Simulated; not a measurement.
A trace of molecular dynamics of a periodic cell of 12 atoms, HN₂Cl (contents 3 HCl + 3 N2, density as packed 0.98 g/cm³ with natural masses).

These are results of DFT PBE-D3(BJ), scalar-relativistic, plane waves, PAW, not measurements. Settings: cutoff 420 eV, k mesh 1x1x1, fermi-dirac smearing 0.02 eV, no spin polarisation.

```yaml
ensemble: NVT, Nosé–Hoover chain
set_temperature: 1500 K
thermostat: time constant 200 fs, chain length 5
masses: H 2.014 u
seed: 838313
```

| time (fs) | T (K) | potential energy less start (eV) | conserved less start (meV/atom) |
| --- | --- | --- | --- |
| 0.0 | 1500 | 0.000 | 0.00 |
| 24.0 | 1258 | 0.617 | 22.45 |
| 48.0 | 1274 | 0.598 | 22.20 |
| 72.0 | 1410 | 0.204 | 4.34 |
| 96.0 | 1206 | 1.132 | 55.90 |
| 120.0 | 1545 | 0.984 | 81.68 |
| 144.0 | 1139 | 1.627 | 84.23 |
| 168.0 | 1188 | 0.648 | 5.27 |
| 192.0 | 1410 | 1.105 | 65.18 |
| 216.0 | 1597 | 0.717 | 49.01 |
| 240.0 | 1487 | 0.631 | 21.62 |
| 264.0 | 1700 | 0.315 | 12.36 |
| 288.0 | 1997 | 0.334 | 39.35 |
| 312.0 | 1417 | 3.829 | 250.55 |
| 336.0 | 18251 | 13.643 | 3132.68 |
| 360.0 | 13403 | 13.648 | 3134.75 |
| 384.0 | 7649 | 17.319 | 3147.76 |
| 408.0 | 7531 | 16.897 | 3326.38 |
| 432.0 | 7641 | 14.691 | 3323.92 |
| 456.0 | 8556 | 15.834 | 3669.97 |
| 480.0 | 392576 | 18.112 | 61902.43 |
| 504.0 | 81207 | 15.720 | 57713.50 |
| 528.0 | 46601 | 16.448 | 59718.79 |
| 552.0 | 926102 | 17.137 | 392661.55 |
| 576.0 | 128094 | 22.587 | 390081.09 |
| 600.0 | 57365 | 21.972 | 391650.25 |

Is this trajectory sound?

The conserved energy changed by up to 390000 meV per atom, so the integration failed: the time step of 3 fs is too long for the fastest motions that this run met, and the later frames carry no physical meaning.

Run time: 8.9 min on 1 thread of Arm Neoverse V1, with other jobs on the host, peak memory 0.41 GiB.
